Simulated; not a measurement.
`FB[CH2][GeH3]` + `BO` → `BOBF` + `[CH3][GeH3]` at 500 K and 1 bar (ligand exchange at a B–C bond).

Calculated with an electronic-structure code (gas phase, PBE0-D4/def2-TZVP geometries, no zero-point term in ΔE). CCSD(T)/CBS adds triple-zeta CCSD(T) − MP2 to the extrapolated MP2 energy (def2 sets, frozen cores). This one scheme is used for every species. For Ge outer-core shells are correlated without core-valence functions, which leaves a few kJ/mol of doubt a bond. Scalar relativity is left out up to krypton. Each species was taken in one conformer, which may not be the lowest.

```csv
species,CCSD(T)/CBS energy (Eh),H − E (kJ/mol),S (J/(mol·K))
`FB[CH2][GeH3]`,-2242.41476,215.8,397.8
`BO`,-101.80414,113.6,256.0
`BOBF`,-226.48924,141.2,332.3
`[CH3][GeH3]`,-2117.76728,187.1,312.2
```

H − E and S are ideal-gas, rigid-rotor, harmonic terms from PBE0-D4/def2-TZVP, for one conformer and one mirror image of each species. 1 Eh = 2625.50 kJ/mol, R = 8.31446 J/(mol·K).

**Question.** By hand: ΔE, ΔH, ΔS and ΔG.

**Answer.** ΔE = (-226.48924) + (-2117.76728) − (-2242.41476) − (-101.80414) = -0.03762 Eh = -98.8 kJ/mol. Δ(H − E) = 141.2 + 187.1 − 215.8 − 113.6 = -1.1, so ΔH = -99.9 kJ/mol. ΔS = 332.3 + 312.2 − 397.8 − 256.0 = -9.3 J/(mol·K). ΔG = -99.9 − 500 × (-9.3)/1000 = -95.2 kJ/mol.

**Question.** By hand: the equilibrium constant, and the temperature at which ΔG would vanish if ΔH and ΔS stayed fixed.

**Answer.** log₁₀ K = −ΔG/(RT ln 10) = 9.9. ΔG = 0 at ΔH/ΔS = 10742 K, far beyond where these terms or the molecules hold.

The number of gas molecules stays the same, so ΔS is small and ΔH decides. A doubt of 5 kJ/mol in ΔE shifts log₁₀ K by 0.5 here. Other conformers and mirror images would add mixing entropy, several J/(mol·K) or more a flexible species. These are equilibria of isolated gas molecules and say nothing of rates. Largest T1 diagnostic: 0.014 (customary marks: 0.02 for closed shells, 0.045 for open ones).

Wall-clock times of runs on species here (5 to 10 atoms): PBE0-D4/def2-TZVP relaxation (4 runs), 3.9 to 51 s each; PBE0-D4/def2-TZVP vibrational analysis (4 runs), 13 s to 2.4 min each. They ran on 2 to 4 threads of Arm Neoverse V1 or virtual AMD Turin (where recorded). Some hosts were shared with other jobs. The program was a development build.
